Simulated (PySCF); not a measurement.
Finite-field polarisability of Po²⁺ (polonium, charge +2)

[Xe] 4f14 5d10 6s2 6p2, high-spin 3P determinant. Computed with PySCF 2.14 in aug-cc-pVTZ-DK3 (9s8p6d3f, 84 functions), with scalar relativity by spin-free X2C-1e. Frozen: [Xe] 4f14 5d10. Energy changes in a uniform field (μhartree):

```
axis  F (au)        HF       MP2      CCSD   CCSD(T)
   x  0.0036  -101.912  -101.754  -101.837  -101.858
   x  0.0072  -407.695  -407.062  -407.394  -407.477
   y  0.0034   -99.030   -99.096   -99.306   -99.337
   y  0.0068  -396.224  -396.493  -397.332  -397.457
```

By symmetry the remaining axis equals y.

Q: Derive α along x at CCSD(T) from the two fields.

A: With ΔE = −αF²/2 − γF⁴/24, α = −(16 ΔE(F) − ΔE(2F))/(6F²) = 15.72 bohr³.

Q: And the mean polarisability at each level?

A: The components xx, yy, zz at CCSD(T) are 15.72, 17.18, 17.18, the third axis being equal by symmetry to one of the two computed. Means: HF 16.66, MP2 16.66, CCSD 16.69, CCSD(T) 16.70 bohr³.

Spin-orbit coupling is strong in this species (close to jj coupling), so the high-spin LS determinant is a model state, not a physical level.
